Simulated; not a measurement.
Mulliken charges of `C[O][SbH][F]` from ωB97M-V/def2-TZVPP (PBE0-D4/def2-TZVP geometry).

| atom | x (Å) | y (Å) | z (Å) | charge (e) |
| --- | --- | --- | --- | --- |
| C1 | -0.812 | 0.680 | 0.067 | -0.184 |
| O2 | 0.173 | 0.535 | -0.936 | -0.519 |
| Sb3 | 1.481 | -0.888 | -0.853 | 0.920 |
| F4 | 2.134 | -0.510 | 0.913 | -0.476 |
| H5 | -0.368 | 0.957 | 1.028 | 0.136 |
| H6 | -1.494 | 1.473 | -0.247 | 0.123 |
| H7 | -1.388 | -0.244 | 0.204 | 0.111 |
| H8 | 0.367 | -2.060 | -0.233 | -0.109 |

Task: By hand: the dipole of these point charges (1 e Å = 4.8032 D).

Result: Σ q r = (-0.022, -0.468, -0.588) e Å, of length 0.752 e Å = 3.61 D.

Task: How does the dipole of the full density compare? (An estimate is asked.)

Result: The calculation gave: (-0.147, -0.252, -0.292) e Å, 1.98 D; the point charges give 1.82 times that, at 19° from its direction.

Point charges leave out the atoms' own dipoles, such as those of lone pairs, and Mulliken's split depends on the basis, so the two needn't agree.

Wall times of runs on this molecule (8 atoms): PBE0-D4/def2-TZVPP single point, 2.6 s; B97M-V/def2-TZVPP single point, 7.5 s; wB97M-V/def2-TZVPP single point, 11 s; PBE0-D4/def2-TZVP relaxation, 45 s; PBE0-D4/def2-TZVP vibrational analysis, 1.7 min. They ran on 2 threads (processor not recorded). The program was a development build.
